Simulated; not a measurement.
Reactions of `B[SiH2]O`.

Computed with an electronic-structure code on PBE0-D4/def2-TZVP structures; ΔE is electronic, products minus reactants. CCSD(T)/CBS is the MP2 limit (def2-TZVPP, def2-QZVPP) plus CCSD(T) − MP2 in def2-TZVPP, frozen cores. This one scheme is used for every species. DFT in def2-TZVPP. One conformer a species, not always the lowest. Close contacts that the SMILES don't draw, and that count in the energies: H···B 1.34 Å in `BB[SiH2]O`.

```json
{"reaction": "`B[SiH2]O` + `BN=C` → `BB[SiH2]O` + `C=N`", "ωB97M-V (kJ/mol)": "86", "PBE0-D4 (kJ/mol)": "80", "r2SCAN-D4 (kJ/mol)": "83", "ωB97X-V (kJ/mol)": "96"}
{"reaction": "`B[SiH2]O` + CH₃OH → `B[SiH2]OC` + H₂O", "ωB97M-V (kJ/mol)": "-5", "PBE0-D4 (kJ/mol)": "-5", "r2SCAN-D4 (kJ/mol)": "-4", "ωB97X-V (kJ/mol)": "-5"}
{"reaction": "`B[SiH2]O` + `C=C[SiH2]N` → `C=C[SiH2]N[SiH2]O` + BH₃", "ωB97M-V (kJ/mol)": "-102", "PBE0-D4 (kJ/mol)": "-89", "r2SCAN-D4 (kJ/mol)": "-94", "ωB97X-V (kJ/mol)": "-97"}
{"reaction": "`B[SiH2]O` + `FBO[SiH2][SiH3]` → `B[SiH2]OBF` + `O[SiH2][SiH3]`", "ωB97M-V (kJ/mol)": "1", "PBE0-D4 (kJ/mol)": "0", "r2SCAN-D4 (kJ/mol)": "1", "ωB97X-V (kJ/mol)": "1"}
{"reaction": "`B[SiH2]O` + `[AlH2][S][SiH3]` → `B[SiH](O)[SiH3]` + `[AlH2][SH]`", "ωB97M-V (kJ/mol)": "59", "PBE0-D4 (kJ/mol)": "48", "r2SCAN-D4 (kJ/mol)": "50", "ωB97X-V (kJ/mol)": "55"}
{"reaction": "`B[SiH2]O` → `OB[SiH3]`", "ωB97M-V (kJ/mol)": "-66", "PBE0-D4 (kJ/mol)": "-71", "r2SCAN-D4 (kJ/mol)": "-67", "ωB97X-V (kJ/mol)": "-64"}
```

Task: Give the CCSD(T)/CBS values in the same order. (An estimate is asked.)

Result: the program gave: 82, -8, -102, 0, 58, -62 kJ/mol.

Largest T1 diagnostic: 0.016, for `BN=C`.

Wall-clock times of runs on species here (3 to 15 atoms): PBE0-D4/def2-TZVPP single point (17 runs), 0.2 to 6.5 s each on 2 to 4 threads, plus one NVIDIA H100 GPU for one of the runs; PBE0-D4/def2-TZVP vibrational analysis (15 runs), 0.8 s to 5.3 min each on 2 to 4 threads. They ran on various AMD EPYC, Arm Neoverse and Intel Xeon processors (where recorded). Some hosts and some GPUs were shared, and the program was a development build.
